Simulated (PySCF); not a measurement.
BClH2S, SMILES SBCl. Atoms are numbered in the order given.

```xyz
5

B      0.7107    -0.0131     0.0000
Cl    -0.1461    -1.5440     0.0000
H      1.8940    -0.0143     0.0000
S     -0.2362     1.4995     0.0000
H      0.8157     2.3363     0.0000
```

Geometry: B3LYP-D3(BJ)/def2-TZVP. One conformer was computed; it need not be the lowest.

These are ωB97X/def2-TZVPD run with PySCF values and carry that method's errors.

Mulliken values depend strongly on the basis, most of all with diffuse functions as here. ESP charges are fitted to the potential on shells at 1.4 to 2.0 van der Waals radii. Atomic charges (e):

```csv
atom,ESP fit,meta-Löwdin,IAO,Mulliken
B1,0.05,-0.04,-0.04,0.39
Cl2,-0.06,-0.07,-0.07,-0.23
H3,0.00,0.02,0.02,-0.03
S4,-0.17,-0.01,-0.01,-0.30
H5,0.18,0.11,0.10,0.18
```
